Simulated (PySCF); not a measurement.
PySCF was given this input:
```python
from pyscf import gto, scf, dft, tdscf

mol = gto.M(
    atom='''
B     0.28332298   -0.12966548    0.43126662
F     0.96707812   -0.17418051    1.57370045
O     0.15313024   -1.27069119   -0.22284701
C    -0.52239200   -1.47374363   -1.44381557
H    -0.93563664   -0.54135872   -1.83560517
H     0.18789610   -1.89054128   -2.15935175
H    -1.32828155   -2.18908802   -1.27267220
S    -0.38802218    1.48027215   -0.09668650
H     0.07336926    2.16057685    0.94064525
''',
    basis='6-31g',
    verbose=3,
)

mf = dft.RKS(mol)
mf.xc = 'b3lyp'
mf.kernel()
td = mf.TDA()
td.nstates = 5
td.kernel()
td.analyze()
```

Question: Give the HOMO energy at the level B3LYP/6-31G, TDA in PySCF.

Answer: -7.60 eV

Question: Give the lowest excitation energy found at the level B3LYP/6-31G, TDA.

Answer: 7.18 eV

Question: Give the excitation energies found at the level B3LYP/6-31G, TDA.

Answer: 7.18, 7.86, 8.30, 8.64, 8.93 eV

Question: What is the computed dipole moment (B3LYP/6-31G, TDA)?

Answer: 1.75 D

Question: What total energy does B3LYP/6-31G, TDA give?

Answer: -638.648318 Ha

Question: Roughly what does it cost on one core?

Answer: around 28 core-seconds (rough).
